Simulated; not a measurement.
Consider the homolysis of the Ge–O bond: `[CH3][Ge]([OH])([F])[F]` → `[CH3][Ge]([F])[F]`• + `[OH]`•.

Gas-phase electronic energies from the program, PBE0-D4/def2-TZVP geometries. CCSD(T)/CBS adds triple-zeta CCSD(T) − MP2 to the extrapolated MP2 energy (def2 sets, frozen cores). This one scheme is used for every species. DFT in def2-TZVPP. Open shells (•) are unrestricted, without spin–orbit coupling. For Ge outer-core shells are correlated without core-valence functions, which leaves a few kJ/mol of doubt a bond. Scalar relativity is left out up to krypton. Each species was taken in one conformer, which may not be the lowest.

CCSD(T)/CBS gives +487.4 kJ/mol.

(1) Another level gave +452.0 kJ/mol. Which?
A. B97M-V/def2-TZVPP
B. ωB97X-V/def2-TZVPP
C. r2SCAN/def2-TZVPP
D. RPA@PBE/def2-TZVPP

Largest T1 diagnostic among the species: 0.014.

Answers

(1) C. r2SCAN 452.0, RPA@PBE/def2-TZVPP 445.8, ωB97X-V 473.2, B97M-V 462.7 kJ/mol.

Leaving LDA and LC-ωPBE aside and taking each functional with its dispersion term where it has one, the values, not all of them listed here, spread over 39.1 kJ/mol, from BLYP-D4 to PBE-QIDH. LDA lies +86.2 kJ/mol from PBE without D4, its usual overbinding. The D4 term adds +7.3 kJ/mol with B3LYP and +3.9 kJ/mol with PBE0; it sums over pairs of atoms, weighted by their polarisabilities, and B3LYP, whose exchange is more repulsive, gets the larger term.

B3LYP here is the variant with VWN-RPA as its local correlation; programs differ in this.

CCSD(T)/CBS has its own doubt, a few kJ/mol and more with outer-core shells, so smaller differences from it don't rank the levels.

Wall-clock times of runs on species here (2 to 9 atoms): BLYP-D4/def2-TZVPP single point (3 runs), 0.46 to 3.6 s each; PBE0-D4/def2-TZVP vibrational analysis (3 runs), 2.7 s to 2.2 min each. They ran on 2 to 4 threads of AMD EPYC 7R13 (where recorded). Some hosts were shared, so the times are rough. The program was a development build.
